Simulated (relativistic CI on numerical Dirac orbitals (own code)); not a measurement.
Calculated at this level of theory: Dirac-Coulomb-Breit CI, KLI orbitals optimised for each configuration, QED by a radiative potential, unscaled Slater integrals (own radial code, finite nucleus).

The strongest absorption lines from the ground level of an ion, among the configurations computed and to levels below about 543 eV (vacuum wavelength in nm, gf): 2.9859 (2.1), 3.8129 (6.9), 3.8512 (2.4), 4.0276 (2.4), 5.5577 (2.2), 5.6882 (6.4), 6.5727 (3.7), 6.7257 (2.3).

Task: Which ion is it?
A. Es XXXI
B. Rg XLIII
C. Db XXXVII
D. No XXXIV

Result: C. Db XXXVII has 69 electrons and the ground level 5s2.5p6.5d 2D_3/2; the strongest line goes to 5s2.5p5.5d2 2D°_3/2. The pattern of lines fixes the number of electrons, and along that sequence the line energies rise steadily with the charge (about as its square where n changes within one kind of shell, about linearly where n is kept but much faster in heavy ions where fine structure, which grows about as Z⁴, sets the gap, and irregularly where shells cross), which fixes Z. Configurations outside the model, such as inner-shell arrays, can give stronger lines. At this charge energies of transitions that change n are usually good to better than 1 %, and those within a shell (Δn = 0) to a few per cent.

LS names give the leading component of a level, which can be under half, so a name can repeat, a term be missing and a line seem to break the LS rules.

Run time: the run behind this took 1.8 s of wall time on one thread of Arm Neoverse V2. The host was shared with other jobs, which can slow a run.
